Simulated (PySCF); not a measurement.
All values below come from B3LYP-D3(BJ)/def2-SVP (PySCF 2.14.0). All species are isolated molecules in the gas phase. B3LYP has the VWN-RPA correlation part, as in Gaussian. Excitations are Tamm–Dancoff values on a coarser integration grid. The basis has no diffuse functions, so Rydberg states are missing or too high.

Reference species: [1.1.1]propellane `C1C23CC12C3` (neutral, multiplicity 1).

The S1 oscillator strength comes out as 0.000. The S1–T1 gap (TDA) comes out as 3.17 eV and the HOMO is -7.18 eV.

After one change: the S1 oscillator strength goes up by 0.014; the S1–T1 gap (TDA) decreases by 2.20 eV; the HOMO rises by 0.37 eV.

Q: What was changed between the two runs? The new species is one of these.
A) pentasila[1.1.1]propellane `[SiH2]1[Si]23[SiH2][Si]12[SiH2]3`
B) disilyne with silyl groups `[SiH3][Si]#[Si][SiH3]`
C) twistane `C1CC2CC3CCC2CC13`

A: A, pentasila[1.1.1]propellane `[SiH2]1[Si]23[SiH2][Si]12[SiH2]3`
